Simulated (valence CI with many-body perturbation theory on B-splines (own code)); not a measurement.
## Forbidden lines of Mc⁹⁹⁺

Method: configuration interaction combined with many-body perturbation theory (CI+MBPT): six valence electrons over a frozen Dirac-Fock core [Ne], radial functions for each j: 9 s, 9 p, 8 d, 6 f, 3 g, 1 h, with the one-electron correlation potential Σ1, the two-electron term Σ2, the three-electron term Σ3, Breit, model QED; selected CI, second order for the rest, scaled by the run's own slope (own B-spline code, finite nucleus).

The last digits are not significant, and no measured levels were compared; by estimate large intervals hold to a few tenths of a per cent, small ones and those within an open d or f shell to about a per cent. Among the levels kept, up to 1800 cm⁻¹ of a level comes from second order outside the variational space, and about a tenth of that is noise between levels of different J, which matters for small intervals. The start configuration was taken from a lighter ion of the sequence.

Lines 1 to 21 of 21 in falling wavelength, among levels below 4393.1 eV, chosen from the decays that carry over 1 % of a level's rate. Wavelengths and rates use the calculated energies. Electric multipoles are in the length gauge with retardation, E1 and E2 with the static RPA response of the core. M1 uses the relativistic operator with retardation. S is in atomic units (e²a₀⁴ for E2 and M2, e²a₀⁶ for E3), for M1 in squared Bohr magnetons. Weak lines are less certain than strong ones. Lines between different terms over intervals too small for the method are left out, as are lines whose strength nearly cancels.

Levels are named by their leading jj configuration (3d3/2^4 stands for four electrons in 3d with j = 3/2), which in mixed levels can hold well under half, so a name can repeat and another be missing. Letters in brackets count levels of one name in rising energy.

| λ vac (nm) | Upper | Lower | Type | A (s⁻¹) | S (a.u.) |
| --- | --- | --- | --- | --- | --- |
| 1039 | (3s^2 3p1/2^2 3p3/2 3d3/2) J=0 | (3s^2 3p1/2^2 3p3/2 3d3/2) J=1 | M1 | 2.69e+01 | 1.12e+00 |
| 69.60 | (3s^2 3p1/2^2 3p3/2 3d3/2) J=0 | (3s^2 3p1/2^2 3p3/2 3d3/2) J=2 | E2 | 7.71e-01 | 1.12e-04 |
| 34.78 | (3s^2 3p1/2^2 3p3/2^2) J=0 | (3s^2 3p1/2^2 3p3/2^2) J=2 | E2 | 3.46e+01 | 1.57e-04 |
| 2.078 | (3s^2 3p1/2^2 3p3/2 3d5/2) J=4 | (3s^2 3p1/2^2 3p3/2 3d3/2) J=3 | M1 | 1.18e+09 | 3.54e+00 |
| 0.3630 | (3s^2 3p1/2 3p3/2^2 3d3/2) J=2 [a] | (3s^2 3p1/2^2 3p3/2 3d3/2) J=1 | M1 | 4.44e+10 | 3.94e-01 |
| 0.3628 | (3s^2 3p1/2 3p3/2^2 3d3/2) J=2 [a] | (3s^2 3p1/2^2 3p3/2 3d3/2) J=3 | M1 | 3.84e+10 | 3.40e-01 |
| 0.3627 | (3s^2 3p1/2 3p3/2^3) J=1 | (3s^2 3p1/2^2 3p3/2^2) J=0 | M1 | 1.01e+11 | 5.34e-01 |
| 0.3626 | (3s^2 3p1/2 3p3/2^2 3d3/2) J=0 | (3s^2 3p1/2^2 3p3/2 3d3/2) J=1 | M1 | 3.03e+11 | 5.36e-01 |
| 0.3616 | (3s^2 3p1/2 3p3/2^2 3d3/2) J=3 [a] | (3s^2 3p1/2^2 3p3/2 3d3/2) J=3 | M1 | 1.78e+11 | 2.19e+00 |
| 0.3613 | (3s^2 3p1/2 3p3/2^3) J=2 | (3s^2 3p1/2^2 3p3/2^2) J=0 | E2 | 1.66e+10 | 4.55e-05 |
| 0.3612 | (3s^2 3p1/2 3p3/2^2 3d3/2) J=2 [a] | (3s^2 3p1/2^2 3p3/2 3d3/2) J=2 | M1 | 1.59e+11 | 1.39e+00 |
| 0.3612 | (3s^2 3p1/2 3p3/2^2 3d3/2) J=2 [a] | (3s^2 3p1/2^2 3p3/2 3d3/2) J=2 | E2 | 1.02e+10 | 2.80e-05 |
| 0.3609 | (3s^2 3p1/2 3p3/2^2 3d3/2) J=0 | (3s^2 3p1/2^2 3p3/2 3d3/2) J=2 | E2 | 1.67e+10 | 9.12e-06 |
| 0.3608 | (3s^2 3p1/2 3p3/2^2 3d3/2) J=4 | (3s^2 3p1/2^2 3p3/2 3d3/2) J=3 | M1 | 5.06e+10 | 7.93e-01 |
| 0.3608 | (3s^2 3p1/2 3p3/2^2 3d3/2) J=4 | (3s^2 3p1/2^2 3p3/2 3d3/2) J=3 | E2 | 4.22e+10 | 2.07e-04 |
| 0.3592 | (3s^2 3p1/2 3p3/2^2 3d3/2) J=4 | (3s^2 3p1/2^2 3p3/2 3d3/2) J=2 | E2 | 1.83e+10 | 8.79e-05 |
| 0.3589 | (3s^2 3p1/2 3p3/2^3) J=1 | (3s^2 3p1/2^2 3p3/2^2) J=2 | M1 | 2.58e+11 | 1.33e+00 |
| 0.3589 | (3s^2 3p1/2 3p3/2^3) J=1 | (3s^2 3p1/2^2 3p3/2^2) J=2 | E2 | 4.26e+10 | 6.79e-05 |
| 0.3577 | (3s^2 3p1/2 3p3/2^2 3d3/2) J=2 [b] | (3s^2 3p1/2^2 3p3/2 3d3/2) J=3 | M1 | 1.53e+11 | 1.30e+00 |
| 0.3576 | (3s^2 3p1/2 3p3/2^3) J=2 | (3s^2 3p1/2^2 3p3/2^2) J=2 | M1 | 1.55e+11 | 1.31e+00 |
| 0.3576 | (3s^2 3p1/2 3p3/2^3) J=2 | (3s^2 3p1/2^2 3p3/2^2) J=2 | E2 | 5.99e+10 | 1.56e-04 |

Cost: the calculation behind this took 5.7 min (wall time) on one thread of Intel Xeon at 2.3 GHz. The host was shared with other jobs.
